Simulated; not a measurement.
Reaction: BHBr2 (dibromoborane, SMILES B(Br)Br) → BBr2 (SMILES Br[B]Br, doublet) + H (doublet) (the B-H bond breaks)
Each species at its own B3LYP-D3(BJ)/def2-TZVP minimum.

Quantity: bond dissociation energy (electronic), in kcal/mol. Radicals and triplets start from unrestricted determinants; spin-orbit coupling is neglected. Cores are frozen in correlated methods (noble-gas shells, and filled d and f shells in the p block). No relativity. CBS(X,Y): correlation extrapolated as X^-3, Hartree-Fock from the larger set (Q,5: extrapolated as (X+1)exp(-9√X)). A bracket is a step between two methods taken in the basis named. Double hybrids freeze cores in their MP2 part. For partners of very few electrons the exact lower level stands in for a higher one. Spin-orbit terms, left out, reach several kcal/mol where free Br atoms form; here both Br atoms stay bound, so they matter far less.

CCSD(T)/CBS(cc-pVQZ,cc-pV5Z) + [CCSDT(Q) - CCSD(T)]/cc-pVTZ gives 108.1 kcal/mol.

Question: How far off this value is PBE/def2-TZVPD, in which direction, and how far these levels: PBE0/def2-TZVPD, wB97M-V/def2-TZVPD, B2PLYP/def2-TZVPD, CCSD(T)/CBS(cc-pVQZ,cc-pV5Z)?

Answer: PBE gives 102.6 kcal/mol, 5.5 kcal/mol below it. Differences of the others: PBE0/def2-TZVPD -4.3; wB97M-V/def2-TZVPD 1.7; B2PLYP/def2-TZVPD -1.9; CCSD(T)/CBS(cc-pVQZ,cc-pV5Z) 0.2 kcal/mol.
